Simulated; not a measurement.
Results of a calculation; reference values are marked as such.
Zn3+, configuration [Ne] 3s2 3p5 3d9 4f1 (not the ground configuration). Level of theory: scalar-relativistic Kohn-Sham, SCAN, spin-unpolarised, spherical densities, finite nucleus; meta-GGA in the generalised Kohn-Sham scheme; Fermi nuclear charge, rms radius 3.9283 fm (a radial shooting solver on a logarithmic mesh with Libxc functionals).

Unscreened Slater integrals over Kohn-Sham orbitals (eV).

| integral | value |
|---|---|
| F0(4f,4f) | 5.5326 |
| F2(4f,4f) | 3.0415 |
| F4(4f,4f) | 2.0178 |
| F6(4f,4f) | 1.4881 |
| F0(4f,3d) | 6.9673 |
| F2(4f,3d) | 0.52059 |
| F4(4f,3d) | 0.13213 |
| G1(4f,3d) | 0.12614 |
| G3(4f,3d) | 0.071272 |
| G5(4f,3d) | 0.048560 |
| F0(4f,3p) | 6.9712 |
| F2(4f,3p) | 0.41493 |
| G2(4f,3p) | 0.040695 |
| G4(4f,3p) | 0.026075 |
| F0(4f,3s) | 6.9719 |
| G3(4f,3s) | 0.024073 |
| F0(3d,3d) | 32.515 |
| F2(3d,3d) | 15.343 |
| F4(3d,3d) | 9.6058 |
| F0(3d,3p) | 33.740 |
| F2(3d,3p) | 16.149 |
| G1(3d,3p) | 19.811 |
| G3(3d,3p) | 12.149 |
| F0(3d,3s) | 34.289 |
| G2(3d,3s) | 15.125 |
| F0(3p,3p) | 35.329 |
| F2(3p,3p) | 17.733 |
| F0(3p,3s) | 35.902 |
| G1(3p,3s) | 23.812 |
| F0(3s,3s) | 36.531 |

Derived for the open shells (J is the average intra-shell exchange parameter used in DFT+U). 3p: J = F2/5 = 3.547 eV. 3d: Racah B = F2/49 - 5 F4/441 = 0.2042 eV, C = 35 F4/441 = 0.7624 eV, C/B = 3.73, F4/F2 = 0.626, J = (F2 + F4)/14 = 1.782 eV. 4f: F4/F2 = 0.663, F6/F2 = 0.489, J = (286 F2 + 195 F4 + 250 F6)/6435 = 0.2541 eV.

Cost: the run behind this took 0.08 s of wall time on one thread (processor not recorded).
